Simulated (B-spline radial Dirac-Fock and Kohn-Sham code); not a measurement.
# Rn²⁺: non-radiative channels of the 3s vacancy

System: the Rn²⁺ ion, configuration [Xe] 4f14 5d10 6s2 6p4.

The run's input, task.json:

```json
{"items": [{
  "Z": 86,
  "q": 2,
  "cfg": [[1, 0, 2], [2, 0, 2], [2, 1, 6], [3, 0, 2], [3, 1, 6], [3, 2, 10], [4, 0, 2], [4, 1, 6], [4, 2, 10], [4, 3, 14], [5, 0, 2], [5, 1, 6], [5, 2, 10], [6, 0, 2], [6, 1, 4]],
  "A": 222,
  "rrms": 5.6915,
  "do": ["binding", "quiet", "decay"],
  "holes": ["K", "L1", "L2", "L3", "M1", "M2", "M3", "M4", "M5", "N1", "N2", "N3", "N4", "N5", "N6", "N7"]
}]}
```

Launch: `python xray_run.py task.json out`

Calculated with a radial finite-basis atomic code, using independent-particle radiative and Coulomb Auger rates from relativistic LDA hole-state orbitals, with Dirac-Fock energies. Kinetic energies are configuration averages from the vacuum level; the two-hole energies are estimated from single-hole states.

```
transition  kinetic energy (eV)  width (meV)  share (%)
   M1-M2N6                26.93          271        1.4
   M1-M2N7                33.28          325        1.7
   M1-M2O1                56.93          273        1.4
   M1-M3N3                80.34         1060        5.6
   M1-M2O2                112.2          272        1.4
   M1-M2O3                    –          345        1.8
   M1-M2O5                233.8          230        1.2
   M1-M4N1                296.5          512        2.7
   M1-M3N4                311.2          292        1.5
   M1-M3N5                341.7          565        3.0
   M1-M5N1                424.7          708        3.7
   M1-M3N6                647.0         3920       20.5
   M1-M3N7                654.9         4810       25.2
   M1-M3O1                677.9          226        1.2
   M1-M5N3                729.1          224        1.2
   M1-M3O2                732.7          223        1.2
   M1-M3O3                    –          210        1.1
   M1-M4N5                862.6          226        1.2
   M1-M5N4                960.5          256        1.3
   M1-M5N5                991.8          354        1.9
   M1-M4N6               1170.8          192        1.0
   M1-M5N6               1296.9          222        1.2
   M1-M5N7               1305.5          342        1.8
   M1-N1N5               2786.1          188        1.0
```

A dash stands for an energy that rests on an unreliable hole state.

Coster-Kronig rates are the weakest part of this model and often come out 1.5 to 2.5 times too large. The listed channels hold 85 % of the non-radiative rate. Summed by principal shells, of 19.1 eV in all: MMN 78.2 %, MMO 13.1 %, MNN 6.0 %, MNO 1.3 %, MMP 1.2 %.
